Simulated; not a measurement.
Relaxation of SiH(OH) (start shape: bent 120). Method: frozen-core CCSD(T)/def2-TZVP, restricted as run.

Input:
```yaml
crystal:
  periodic: [false, false, false]
  atoms:
    - { symbol: Si, position_ang: [0.6428, 0.0, -0.4608] }
    - { symbol: H, position_ang: [1.8327, 0.0, 0.2262] }
    - { symbol: O, position_ang: [-0.8404, 0.0, 0.3955] }
    - { symbol: H, position_ang: [-1.635, 0.0, -0.1609] }
basis:
  gaussian: { orbitals: def2-TZVP }
correlation:
  method: ccsd_t
scf:
  omitted_lower_state_checks: [cluster_reference, increment]
magnetization:
  spin_polarized: false
relax:
  f_tol: 0.004
  max_steps: 150
  escape_saddle: false
```

Output:

```
[...]
perturbative tasks: 66 of 660
perturbative tasks: 99 of 660
perturbative tasks: 132 of 660
perturbative tasks: 165 of 660
perturbative tasks: 198 of 660
perturbative tasks: 231 of 660
perturbative tasks: 264 of 660
perturbative tasks: 297 of 660
perturbative tasks: 330 of 660
perturbative tasks: 363 of 660
perturbative tasks: 396 of 660
perturbative tasks: 429 of 660
perturbative tasks: 462 of 660
perturbative tasks: 495 of 660
perturbative tasks: 528 of 660
perturbative tasks: 561 of 660
perturbative tasks: 594 of 660
perturbative tasks: 627 of 660
perturbative correction -0.35057223 eV, -0.0128832917 hartree
the calculation of the forces begins
relax step   5: F+E_penalty+E_count = -9942.12457549 eV  Δ(F+E_penalty+E_count) = -3.638e-3 eV  max|allowed force component| = 3.787e-2 eV/Å  Δτ_max = 0.0118 Å  (35 SCF iters, accepted)
these checks for a lower state are left out or cut short: starts, cluster_reference, orbital_swaps, neighbouring_geometries, increment
integrals: 0.06 GiB planned
570 factors; integrals over basis functions are off by at most 2.9e-4 eV
mean field: 0.11 GiB planned
mean field -9931.94332101 eV, -364.9921849341 hartree, gradient 2.1e-6 eV, S^2 0.000000; 0 other end points of the search recorded, 0 dependent functions left out; unrestricted orbitals would lower it
6 core orbitals not correlated
reference -9931.94332101 eV, -364.9921849341 hartree; 6, 6 occupied and 68, 68 virtual orbitals, 570 factors
densities: 0.24 GiB planned
second order -9.26212772 eV of doubles, -0.00000000 eV of singles
coupled cluster: 0.18 GiB planned
cycle   1  -9.45911525 eV  change   -2.0e-1 eV  update   8.4e-2  0.11 s
cycle   2  -9.75617240 eV  change   -3.0e-1 eV  update   3.0e-2  0.11 s
cycle   3  -9.84323752 eV  change   -8.7e-2 eV  update   1.8e-2  0.10 s
cycle   4  -9.83061917 eV  change    1.3e-2 eV  update   4.5e-3  0.10 s
cycle   5  -9.83114091 eV  change   -5.2e-4 eV  update   1.9e-3  0.11 s
cycle   6  -9.83152019 eV  change   -3.8e-4 eV  update   5.4e-4  0.11 s
cycle   7  -9.83113784 eV  change    3.8e-4 eV  update   2.1e-4  0.11 s
cycle   8  -9.83116675 eV  change   -2.9e-5 eV  update   7.3e-5  0.11 s
cycle   9  -9.83119015 eV  change   -2.3e-5 eV  update   2.5e-5  0.11 s
cycle  10  -9.83117750 eV  change    1.3e-5 eV  update   9.4e-6  0.14 s
cycle  11  -9.83118376 eV  change   -6.3e-6 eV  update   4.0e-6  0.12 s
perturbative tasks: 0 of 660
perturbative tasks: 33 of 660
perturbative tasks: 66 of 660
perturbative tasks: 99 of 660
perturbative tasks: 132 of 660
perturbative tasks: 165 of 660
perturbative tasks: 198 of 660
perturbative tasks: 231 of 660
perturbative tasks: 264 of 660
perturbative tasks: 297 of 660
perturbative tasks: 330 of 660
perturbative tasks: 363 of 660
perturbative tasks: 396 of 660
perturbative tasks: 429 of 660
perturbative tasks: 462 of 660
perturbative tasks: 495 of 660
perturbative tasks: 528 of 660
perturbative tasks: 561 of 660
perturbative tasks: 594 of 660
perturbative tasks: 627 of 660
perturbative correction -0.35009813 eV, -0.0128658690 hartree
the calculation of the forces begins
relax step   6: F+E_penalty+E_count = -9942.12460290 eV  Δ(F+E_penalty+E_count) = -2.741e-5 eV  max|allowed force component| = 6.436e-2 eV/Å  Δτ_max = 0.0020 Å  (28 SCF iters, accepted)
these checks for a lower state are left out or cut short: starts, cluster_reference, orbital_swaps, neighbouring_geometries, increment
integrals: 0.06 GiB planned
570 factors; integrals over basis functions are off by at most 2.9e-4 eV
mean field: 0.11 GiB planned
mean field evaluation 64: about -9931.9411 eV, gradient 1.0e-1 eV
mean field -9931.94194352 eV, -364.9921343123 hartree, gradient 8.7e-7 eV, S^2 0.000000; 0 other end points of the search recorded, 0 dependent functions left out; unrestricted orbitals would lower it
6 core orbitals not correlated
reference -9931.94194352 eV, -364.9921343123 hartree; 6, 6 occupied and 68, 68 virtual orbitals, 570 factors
densities: 0.24 GiB planned
second order -9.26370989 eV of doubles, -0.00000000 eV of singles
coupled cluster: 0.18 GiB planned
cycle   1  -9.46020217 eV  change   -2.0e-1 eV  update   8.4e-2  0.10 s
cycle   2  -9.75739259 eV  change   -3.0e-1 eV  update   3.0e-2  0.09 s
cycle   3  -9.84451952 eV  change   -8.7e-2 eV  update   1.8e-2  0.10 s
cycle   4  -9.83189431 eV  change    1.3e-2 eV  update   4.5e-3  0.10 s
cycle   5  -9.83241745 eV  change   -5.2e-4 eV  update   1.9e-3  0.10 s
cycle   6  -9.83279577 eV  change   -3.8e-4 eV  update   5.4e-4  0.10 s
cycle   7  -9.83241253 eV  change    3.8e-4 eV  update   2.1e-4  0.09 s
cycle   8  -9.83244157 eV  change   -2.9e-5 eV  update   7.3e-5  0.10 s
cycle   9  -9.83246477 eV  change   -2.3e-5 eV  update   2.5e-5  0.09 s
cycle  10  -9.83245230 eV  change    1.2e-5 eV  update   9.4e-6  0.10 s
cycle  11  -9.83245845 eV  change   -6.2e-6 eV  update   4.0e-6  0.12 s
perturbative tasks: 0 of 660
perturbative tasks: 33 of 660
perturbative tasks: 66 of 660
perturbative tasks: 99 of 660
perturbative tasks: 132 of 660
perturbative tasks: 165 of 660
perturbative tasks: 198 of 660
perturbative tasks: 231 of 660
perturbative tasks: 264 of 660
perturbative tasks: 297 of 660
perturbative tasks: 330 of 660
perturbative tasks: 363 of 660
perturbative tasks: 396 of 660
perturbative tasks: 429 of 660
perturbative tasks: 462 of 660
perturbative tasks: 495 of 660
perturbative tasks: 528 of 660
perturbative tasks: 561 of 660
perturbative tasks: 594 of 660
perturbative tasks: 627 of 660
perturbative correction -0.35025792 eV, -0.0128717410 hartree
the calculation of the forces begins
relax step   7: F+E_penalty+E_count = -9942.12465988 eV  Δ(F+E_penalty+E_count) = -5.699e-5 eV  max|allowed force component| = 2.049e-3 eV/Å  Δτ_max = 0.0010 Å  (28 SCF iters, accepted)
these checks for a lower state are left out or cut short: cluster_reference, increment
integrals: 0.06 GiB planned
570 factors; integrals over basis functions are off by at most 2.9e-4 eV
mean field: 0.11 GiB planned
mean field -9931.94194352 eV, -364.9921343123 hartree, gradient 8.7e-7 eV, S^2 0.000000; 1 other end points of the search recorded, 0 dependent functions left out; unrestricted orbitals would lower it
6 core orbitals not correlated
reference -9931.94194352 eV, -364.9921343123 hartree; 6, 6 occupied and 68, 68 virtual orbitals, 570 factors
densities: 0.24 GiB planned
second order -9.26370989 eV of doubles, -0.00000000 eV of singles
coupled cluster: 0.18 GiB planned
cycle   1  -9.46020217 eV  change   -2.0e-1 eV  update   8.4e-2  0.07 s
cycle   2  -9.75739259 eV  change   -3.0e-1 eV  update   3.0e-2  0.07 s
cycle   3  -9.84451952 eV  change   -8.7e-2 eV  update   1.8e-2  0.07 s
cycle   4  -9.83189431 eV  change    1.3e-2 eV  update   4.5e-3  0.08 s
cycle   5  -9.83241745 eV  change   -5.2e-4 eV  update   1.9e-3  0.09 s
cycle   6  -9.83279577 eV  change   -3.8e-4 eV  update   5.4e-4  0.08 s
cycle   7  -9.83241253 eV  change    3.8e-4 eV  update   2.1e-4  0.08 s
cycle   8  -9.83244158 eV  change   -2.9e-5 eV  update   7.3e-5  0.08 s
cycle   9  -9.83246478 eV  change   -2.3e-5 eV  update   2.5e-5  0.08 s
cycle  10  -9.83245233 eV  change    1.2e-5 eV  update   9.4e-6  0.07 s
cycle  11  -9.83245844 eV  change   -6.1e-6 eV  update   4.0e-6  0.07 s
perturbative tasks: 0 of 660
perturbative tasks: 33 of 660
perturbative tasks: 66 of 660
perturbative tasks: 99 of 660
perturbative tasks: 132 of 660
perturbative tasks: 165 of 660
perturbative tasks: 198 of 660
perturbative tasks: 231 of 660
perturbative tasks: 264 of 660
perturbative tasks: 297 of 660
perturbative tasks: 330 of 660
perturbative tasks: 363 of 660
perturbative tasks: 396 of 660
perturbative tasks: 429 of 660
perturbative tasks: 462 of 660
perturbative tasks: 495 of 660
perturbative tasks: 528 of 660
perturbative tasks: 561 of 660
perturbative tasks: 594 of 660
perturbative tasks: 627 of 660
perturbative correction -0.35025791 eV, -0.0128717409 hartree
the calculation of the forces begins
Total energy: -9942.12465987 eV, -365.3663422361 hartree
Atom 0 at     0.588075    -0.000000    -0.691379 Å, force     0.002008    -0.000000     0.001660 eV/Å
Atom 1 at     1.656617    -0.000000     0.392607 Å, force    -0.002049     0.000000    -0.001602 eV/Å
Atom 2 at    -0.692715     0.000000     0.369301 Å, force     0.002005    -0.000000     0.000321 eV/Å
Atom 3 at    -1.551878    -0.000000    -0.070529 Å, force    -0.001964     0.000000    -0.000380 eV/Å
Dipole moment:    -0.215118     0.000000    -0.138812 e Å
Checks for a lower state left out: cluster_reference, increment
```

Vibrations at the relaxed geometry, end of the output:

```
perturbative tasks: 231 of 660
perturbative tasks: 264 of 660
perturbative tasks: 297 of 660
perturbative tasks: 330 of 660
perturbative tasks: 363 of 660
perturbative tasks: 396 of 660
perturbative tasks: 429 of 660
perturbative tasks: 462 of 660
perturbative tasks: 495 of 660
perturbative tasks: 528 of 660
perturbative tasks: 561 of 660
perturbative tasks: 594 of 660
perturbative tasks: 627 of 660
perturbative correction -0.35042146 eV, -0.0128777511 hartree
the calculation of the forces begins
Total energy: -9942.12465637 eV, -365.3663421076 hartree
Atom 0 at     0.588075     0.000000    -0.691379 Å, force     0.002013    -0.000000     0.001679 eV/Å
Atom 1 at     1.656617     0.000000     0.392607 Å, force    -0.002051    -0.000000    -0.001614 eV/Å
Atom 2 at    -0.692715     0.000000     0.369301 Å, force     0.002001    -0.000000     0.000315 eV/Å
Atom 3 at    -1.551878     0.000000    -0.070528 Å, force    -0.001963     0.000000    -0.000379 eV/Å
Dipole moment:    -0.215118    -0.000000    -0.138811 e Å
Vibrations: 671.76 812.21 866.98 975.54 2051.32 3826.51 cm⁻¹, zero-point energy 0.570596 eV
Checks for a lower state left out: cluster_reference, increment
```

Outcome: the intended bonds are there, in a shape that is bent, 95°; minimum. The log notes that the restricted HF determinant, a minimum among restricted ones, is lowered by spin polarisation, as is common in HF with low-lying triplets, stretched bonds or diradicals. Bonds are judged by distance (1.2 times the sum of covalent radii, 1.32 for bridging hydrogen, 1.5 where pieces are held stiffly; atoms across a flat four-ring of two O, N, S or halogen bridges, and doubly bridged s-block atoms, are not joined).
